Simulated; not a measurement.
Q: These are the eigenvalues of the occupied orbitals of an atom or ion with whole-number occupations (Ry). All-electron calculation, scalar-relativistic Kohn-Sham, exchange-only LDA, spin-polarised, spherical densities, point nucleus. Program: a radial shooting solver on a logarithmic mesh with Libxc functionals.

orbital  eigenvalue
1s down   -12878.43
1s up     -12878.43
2s up     -2586.732
2s down   -2586.728
2p up     -1984.995
2p down   -1984.991
3s up     -695.7580
3s down   -695.7029
3p up     -534.6267
3p down   -534.5666
3d up     -431.3875
3d down   -431.3374
4s up     -204.1452
4s down   -204.1034
4p up     -152.0197
4p down   -151.9808
4d up     -112.7169
4d down   -112.6736
4f up     -75.10748
4f down   -75.04874
5s up     -61.01238
5s down   -60.85442
5p up     -43.75607
5p down   -43.56706
5d up     -29.56927
5d down   -29.36960
6s up     -20.37213
6s down   -20.22757
5f up     -16.35805
5f down   -16.16649
6p up     -15.35776
6p down   -15.25672

Which element is it, and in what charge state? The configuration may be excited. Open shells, if any, are filled with parallel spins first.

A: Z = 108, hassium, charge +11: Hs11+ in [Rn] 5f11. The list shows which subshells hold electrons but not how many an open one holds; the 1s level, -6439.2 hartree, gives Z - s = 113.5 by -(Z - s)^2/2, which with screening and relativity narrows Z to a few neighbours, and the depths of the outer levels then fix element, charge and occupations together.

The calculation behind this took 0.39 s (wall time) on one thread (processor not recorded).
